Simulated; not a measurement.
A structure drawn as `C[Se]B(F)F`, with this starting geometry:

Cartesian coordinates in Å:
```
C 1.123 0.562 -0.177
Se 0.499 -1.305 -0.364
B -1.344 -0.766 0.148
F -2.364 -0.295 -0.805
F -1.768 -0.768 1.544
H 2.252 0.517 -0.399
H 1.004 0.870 0.891
H 0.598 1.185 -0.839
```

Charge 0, multiplicity 1.

Relax it with the program at PBE-D4/def2-SVP and then PBE0-D4/def2-TZVP. Is the drawn bonding still there?

Yes, every drawn bond is still there and no new one forms.

Give the relaxed structure. (An estimate is asked.)

The program gave:
Z-matrix (Å, degrees):
```
C
Se 1 1.952
H 1 1.087 2 110.0
H 1 1.088 2 106.3 3 -118.9
H 1 1.087 2 110.0 3 122.1
B 2 1.932 1 98.2 3 -59.8
F 6 1.319 2 119.8 1 -179.9
F 6 1.321 2 122.2 1 0.1
```
All modes are real.

Atoms count as bonded under 1.1 times the sum of their covalent radii (H–H under 0.85 Å, pairs among N, O and F under 1.55 Å), and a drawn bond as lost past 1.3 times.

Wall times of runs on this molecule (8 atoms): PBE0-D4/def2-SVP single point, 1.1 s; PBE0-D4/def2-TZVP relaxation, 24 s; PBE0-D4/def2-TZVP vibrational analysis, 1.8 min. They ran on 4 threads of Arm Neoverse V1. The hosts were shared with other jobs. The program was a development build.
